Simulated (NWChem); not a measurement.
```
                              SMILES           formula  geometry optimised at
-  ---------------------------------  ----------------  ---------------------
A                  [F][Al]([Br])[Br]            AlBr2F          PBE0/def2-SVP
B                           O[SiH2]O            SiH4O2          PBE0/def2-SVP
C                    [NH2][Sn][SiH3]  SnSiNH5, singlet    PBE-D3(BJ)/def2-SVP
D  C[N](C)[Zr](<-[NH3])([F])([F])[F]        C2H9F3N2Zr    PBE-D3(BJ)/def2-SVP
```

### Question
Rank by dipole moment, lowest first, as NWChem gives it at PBE0/def2-SVP; def2 core potentials past Kr. Flexible species stand in one conformer each, which need not be the lowest.

### Answer
A (0.67 D), B (1.05 D), C (1.82 D), D (6.37 D)
